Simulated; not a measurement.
Input (RI-MP2/def2-QZVPPD): A basis named .json is the Basis Set Exchange file of that set.

Input:
```yaml
crystal:
  periodic: [false, false, false]
  atoms:
    - {symbol: Te, position_ang: [-0.06610648, 0.11224322, 0.29641934]}
    - {symbol: F, position_ang: [-1.18677056, -1.05984151, -0.54447816]}
    - {symbol: F, position_ang: [0.10753390, 1.24286059, -1.12777608]}
    - {symbol: F, position_ang: [1.46118522, -0.83153545, -0.04039083]}
basis:
  gaussian:
    orbitals: def2-QZVPPD.json
    fitting: {mean_field: def2-universal-jkfit, correlation: def2-QZVPPD-RIFIT.json}
total_charge: 1
magnetization: {spin_polarized: true, initial_magnetization: 2}
correlation: {method: mp2, electrons: outside_noble_gas}
```

End of the output:

```
mean field: 0.92 GiB planned
mean field evaluation 1: about -15364.0175 eV, gradient 5.2e1 eV
mean field evaluation 2: about -15367.5592 eV, gradient 4.5e1 eV
mean field evaluation 4: about -15372.9262 eV, gradient 1.2e0 eV
mean field evaluation 8: about -15372.9494 eV, gradient 4.3e-6 eV
mean field evaluation 16: about -15372.9526 eV, gradient 4.5e-2 eV
mean field evaluation 32: about -15372.1617 eV, gradient 9.0e0 eV
mean field evaluation 64: about -15370.5604 eV, gradient 4.2e0 eV
mean field evaluation 96: about -15372.9517 eV, gradient 8.7e-2 eV
mean field -15372.95260777 eV, -564.9455881740 hartree, gradient 1.6e-6 eV, S^2 2.035542; 11 other end points of the search recorded, 0 dependent functions left out
12 core orbitals not correlated
763 factors; their error is unknown
reference -15372.95260777 eV, -564.9455881740 hartree; 14, 12 occupied and 263, 265 virtual orbitals, 763 factors
second order -26.19841378 eV of doubles, -0.00000000 eV of singles
Total energy: -15399.15102155 eV, -565.9083621224 hartree
```
